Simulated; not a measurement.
All-electron atom: Cf XII in [Rn] 7s1 (not the ground configuration).

Method: scalar-relativistic Kohn-Sham, PBEsol, spin-polarised, spherical densities, point nucleus; open shells are filled with parallel spins first (spin-orbit coupling, left out, can overturn this in heavy ions); computed with a radial shooting solver on a logarithmic mesh with Libxc functionals.

Energy parts (eV):
total: -895313.94
kinetic: 1087750.09
electron-nucleus: -2279701.92
Hartree: 310598.60
exchange-correlation: -13960.72

Orbitals (lengths in bohr, moments of r in powers of bohr):
| orbital | occ. | eigenvalue (eV) | <r^2> | <r> | <1/r> |
|---|---|---|---|---|---|
| 1s up | 1 | -136013.8 | 0.0002170 | 0.01237 | 139.0 |
| 1s down | 1 | -136013.7 | 0.0002170 | 0.01237 | 139.0 |
| 2s up | 1 | -26247.96 | 0.003217 | 0.05191 | 32.74 |
| 2s down | 1 | -26247.94 | 0.003217 | 0.05191 | 32.74 |
| 2p up | 3 | -21287.55 | 0.002993 | 0.04937 | 26.20 |
| 2p down | 3 | -21287.53 | 0.002993 | 0.04937 | 26.20 |
| 3s up | 1 | -6929.228 | 0.02064 | 0.1342 | 11.98 |
| 3s down | 1 | -6929.202 | 0.02064 | 0.1342 | 11.98 |
| 3p up | 3 | -5574.134 | 0.02279 | 0.1401 | 10.16 |
| 3p down | 3 | -5574.108 | 0.02279 | 0.1401 | 10.16 |
| 3d up | 5 | -4520.782 | 0.01909 | 0.1279 | 9.353 |
| 3d down | 5 | -4520.757 | 0.01909 | 0.1279 | 9.353 |
| 4s up | 1 | -1993.487 | 0.09386 | 0.2884 | 5.248 |
| 4s down | 1 | -1993.450 | 0.09386 | 0.2884 | 5.248 |
| 4p up | 3 | -1552.002 | 0.1117 | 0.3138 | 4.525 |
| 4p down | 3 | -1551.962 | 0.1117 | 0.3138 | 4.525 |
| 4d up | 5 | -1150.911 | 0.1208 | 0.3242 | 4.086 |
| 4d down | 5 | -1150.867 | 0.1208 | 0.3242 | 4.086 |
| 4f up | 7 | -740.9469 | 0.1149 | 0.3145 | 3.752 |
| 4f down | 7 | -740.9035 | 0.1149 | 0.3145 | 3.752 |
| 5s up | 1 | -621.2424 | 0.3788 | 0.5826 | 2.442 |
| 5s down | 1 | -621.1681 | 0.3788 | 0.5826 | 2.442 |
| 5p up | 3 | -477.4812 | 0.4784 | 0.6537 | 2.101 |
| 5p down | 3 | -477.3920 | 0.4783 | 0.6537 | 2.101 |
| 5d up | 5 | -336.5430 | 0.6134 | 0.7374 | 1.807 |
| 5d down | 5 | -336.4250 | 0.6131 | 0.7373 | 1.807 |
| 6s up | 1 | -237.0637 | 1.426 | 1.134 | 1.196 |
| 6s down | 1 | -236.8131 | 1.422 | 1.133 | 1.197 |
| 6p up | 3 | -190.5066 | 1.867 | 1.297 | 1.025 |
| 6p down | 3 | -190.0944 | 1.854 | 1.293 | 1.028 |
| 6d up | 0 | -142.9667 | 2.607 | 1.531 | 0.8581 |
| 6d down | 0 | -142.1604 | 2.577 | 1.522 | 0.8646 |
| 7s up | 1 | -121.1718 | 4.448 | 2.007 | 0.6666 |
| 7s down | 0 | -119.6466 | 4.432 | 2.003 | 0.6682 |
| 7p up | 0 | -102.6487 | 5.677 | 2.265 | 0.5875 |
| 7p down | 0 | -101.1202 | 5.660 | 2.262 | 0.5870 |

The highest occupied level is 7s up at -121.17 eV. The configuration is held as typed, so some empty levels lie below it. Spin moment in Bohr magnetons: 1. The density falls to 0.001 e/bohr^3 at r = 3.09 bohr.

Timing: the calculation behind this took 0.39 s of wall time on one thread (processor not recorded).
